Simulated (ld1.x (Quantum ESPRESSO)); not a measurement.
# Pseudopotential generation for tantalum: TM, PBEsol, scalar-relativistic.

The input file (ld1.x (Quantum ESPRESSO) 7.5):

```
&input
   title='Ta', zed=73., rel=1, dft='PBESOL', iswitch=3,
   config='[Xe] 4f14 5d3 5f-2 6s0.5 6p0',
   nld=4, rlderiv=1.95, eminld=-6.0, emaxld=5.0, deld=0.02
 /
 &inputp
   pseudotype=2, tm=.true., lloc=3,
   nlcc=.false.,
   file_pseudopw='Ta.UPF', file_wfcaegen='ae.wfc', file_wfcncgen='nc.wfc', file_beta='beta', file_chi='chi'
 /
4
6S  1  0   0.50   0.00  1.30  1.30  0.0
5P  2  1   6.00   0.00  1.60  1.60  0.0
5D  3  2   3.00   0.00  1.80  1.80  0.0
5F  4  3  -2.00   0.40  1.35  1.35  0.0
 &test
   configts(1)='5p6 5d3 6s0.5 6p0'
 /
```

Command:

```bash
ld1.x < Ta.in > Ta.out
```

The program printed (shortened: banner, matrices, multipoles, cross overlaps and the repeated all-electron block are left out):

```
[... start of the log left out ...]
     s(6P/6P) =  1.000000  <r> =   3.7988  <r2> =   16.2533  r(max) =   3.3103

     ------------------------ End of All-electron run ------------------------

     --------------------- Generating NC pseudopotential ---------------------

      Generating local pot.: lloc=3, matching radius rcloc =   1.3500

      Wfc   6S  rcut= 1.296  Using Troullier-Martins method

      Wfc   5P  rcut= 1.583  Using Troullier-Martins method

      Wfc   5D  rcut= 1.794  Using Troullier-Martins method

       Warning: n=1, l=0 expected 0 nodes, found 3
       Setting wfc to zero for this iteration
       (This warning will only be printed once per wavefunction)

     ------------------- End of pseudopotential generation -------------------

     Computing logarithmic derivative in   1.94607

       Warning: n=2, l=1 expected 0 nodes, found 1
       Setting wfc to zero for this iteration
       (This warning will only be printed once per wavefunction)

       Warning: n=3, l=2 expected 0 nodes, found 1
       Setting wfc to zero for this iteration
       (This warning will only be printed once per wavefunction)

 %%%%%%%%%%%%%%%%%%%%%%%%%%%%%%%%%%%%%%%%%%%%%%%%%%%%%%%%%%%%%%%%%%%%%%%%%%%%%%
     Error in routine run_pseudo (1):
     Errors in PS-KS equation
 %%%%%%%%%%%%%%%%%%%%%%%%%%%%%%%%%%%%%%%%%%%%%%%%%%%%%%%%%%%%%%%%%%%%%%%%%%%%%%

     stopping ...
```

The run stopped because the pseudo-atom solver did not find the valence states with the expected number of nodes, which is the usual sign of a ghost state.

The run took about 1.5 s on one core of a shared server CPU.
